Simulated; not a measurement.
Rh, 45 electrons, occupied as [Kr] 4d(up 4.75, down 4.25) (fractional occupations, a model configuration). Calculated with a radial shooting solver on a logarithmic mesh with Libxc functionals: scalar-relativistic Kohn-Sham, BLYP, spin-polarised, spherical densities, point nucleus.

Unscreened Slater integrals over Kohn-Sham orbitals (cm^-1). They are taken over the spin-up orbitals.

integral    value
F0(4d,4d)  120180
F2(4d,4d)   56953
F4(4d,4d)   36371
F0(4d,4p)  143370
F2(4d,4p)   66660
G1(4d,4p)   82104
G3(4d,4p)   49582
F0(4d,4s)  147840
G2(4d,4s)   58476
F0(4p,4p)  182070
F2(4p,4p)   95165
F0(4p,4s)  190800
G1(4p,4s)  129050
F0(4s,4s)  201030

Derived for the open shells (J is the average intra-shell exchange parameter used in DFT+U). 4d: Racah B = F2/49 - 5 F4/441 = 749.9 cm^-1, C = 35 F4/441 = 2887 cm^-1, C/B = 3.85, F4/F2 = 0.639, J = (F2 + F4)/14 = 6666 cm^-1.

Run time: the run behind this took 0.32 s of wall time on one thread (processor not recorded).
